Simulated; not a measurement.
The numbers below are computed, except where a source is named.
Cs II, configuration [Kr] 4d10 5p6 4f2 (not the ground configuration).

Level of theory: Dirac Kohn-Sham, LDA (Slater exchange, Perdew-Wang correlation), spin-unpolarised, spherical densities, point nucleus; open shells fill j = l - 1/2 first (a radial shooting solver on a logarithmic mesh with Libxc functionals).

Energy parts (Ry):
total: -15563.0688
kinetic: 16569.4832
electron-nucleus: -37814.8095
Hartree: 6054.4713
exchange-correlation: -372.2139

Orbitals (lengths in bohr, moments of r in powers of bohr; <r^-3> diverges for s and p1/2):
| orbital | occ. | eigenvalue (Ry) | <r^-3> | <1/r> | <r^4> |
|---|---|---|---|---|---|
| 1s1/2 | 2 | -2627.290 | - | 59.35 | 2.252e-06 |
| 2s1/2 | 2 | -412.7747 | - | 13.91 | 0.0003777 |
| 2p1/2 | 2 | -388.5658 | - | 13.90 | 0.0002395 |
| 2p3/2 | 4 | -362.7053 | 5920 | 12.73 | 0.0002916 |
| 3s1/2 | 2 | -86.41298 | - | 4.983 | 0.01592 |
| 3p1/2 | 2 | -76.28191 | - | 4.898 | 0.01501 |
| 3p3/2 | 4 | -71.32643 | 1161 | 4.608 | 0.01745 |
| 3d3/2 | 4 | -53.46111 | 188.0 | 4.470 | 0.01382 |
| 3d5/2 | 6 | -52.40746 | 172.7 | 4.395 | 0.01449 |
| 4s1/2 | 2 | -16.93271 | - | 2.036 | 0.4380 |
| 4p1/2 | 2 | -13.29747 | - | 1.929 | 0.5313 |
| 4p3/2 | 4 | -12.28059 | 238.6 | 1.833 | 0.6186 |
| 4d3/2 | 4 | -6.36296 | 30.64 | 1.597 | 1.086 |
| 4d5/2 | 6 | -6.19472 | 27.88 | 1.574 | 1.142 |
| 4f5/2 | 2 | -0.19986 | 0.9210 | 0.5442 | 1143 |
| 4f7/2 | 0 | -0.19554 | 0.8480 | 0.5216 | 1311 |
| 5s1/2 | 0 | -2.75881 | - | 0.7755 | 15.82 |
| 5p1/2 | 2 | -1.83501 | - | 0.6749 | 27.96 |
| 5p3/2 | 4 | -1.69937 | 31.65 | 0.6431 | 33.12 |
| 5d3/2 | 0 | -0.56825 | 1.949 | 0.4109 | 233.3 |
| 5d5/2 | 0 | -0.55773 | 1.762 | 0.4047 | 247.1 |

The highest occupied level is 4f5/2 at -2.719 eV. The configuration is held as typed, so some empty levels lie below it. The density falls to 0.001 e/bohr^3 at r = 4.44 bohr. Summed over all electrons, <r^2> = 79.05 bohr^2, which gives a Langevin (diamagnetic) susceptibility term of -62.6 x 10^-6 cm^3/mol.

The run behind this needed 0.21 s (wall time) on one thread (processor not recorded).
